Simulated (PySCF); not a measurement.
A made-up structure of CH$_{3}$NSSi, singlet:

N1  (-0.747, -2.163, 1.270)
C2  (-0.274, -1.197, 0.858)
Si3  (0.482, 0.341, 0.159)
S4  (-0.934, 1.425, -0.986)
H5  (1.650, -0.105, -0.631)
H6  (0.868, 1.205, 1.292)
H7  (0.107, -0.290, 1.252)
(Å)

It is relaxed with PBE-D4/def2-SVP and then PBE0-D4/def2-TZVP (PySCF 2.14 with density fitting (its default auxiliary sets; JK sets also for MP2 and CCSD(T))). Atoms count as bonded within 1.22 times the sum of their covalent radii (H–H: 0.88 Å). The end point is not checked to be a true minimum.

Task: Does its bonding change? (A judgement: the text doesn't fix the answer.)

Result: Computed: Yes. Formed: N1–Si3; broken: C2–Si3, Si3–H7.

Where it ends: The first stage lowers the energy by 4.54 eV in 73 steps. It ends as CH₃NSSi ([CH][N][SiH2][S]):
```json
{"atom": "N1", "x (Å)": "0.6050", "y (Å)": "0.0453", "z (Å)": "1.0946"}
{"atom": "C2", "x (Å)": "0.7827", "y (Å)": "0.4403", "z (Å)": "2.1489"}
{"atom": "Si3", "x (Å)": "-0.1641", "y (Å)": "-0.5186", "z (Å)": "-0.6432"}
{"atom": "S4", "x (Å)": "-2.0896", "y (Å)": "-0.1223", "z (Å)": "-0.5427"}
{"atom": "H5", "x (Å)": "0.4059", "y (Å)": "-1.8908", "z (Å)": "-0.5392"}
{"atom": "H6", "x (Å)": "0.8090", "y (Å)": "0.2928", "z (Å)": "-1.4264"}
{"atom": "H7", "x (Å)": "0.9200", "y (Å)": "0.8177", "z (Å)": "3.1413"}
```

Labels in which every atom is bracketed show which atoms are joined, not bond orders.

For scale, one of the runs: PBE0-D4/def2-TZVP relaxation, 154 basis functions, launched by `OMP_NUM_THREADS=2 python run.py`. Time: 2.7 min of wall clock on 2 CPU threads of a Oxide Virtual Turin-like; the host was shared. Peak host memory: 1.4 GiB.
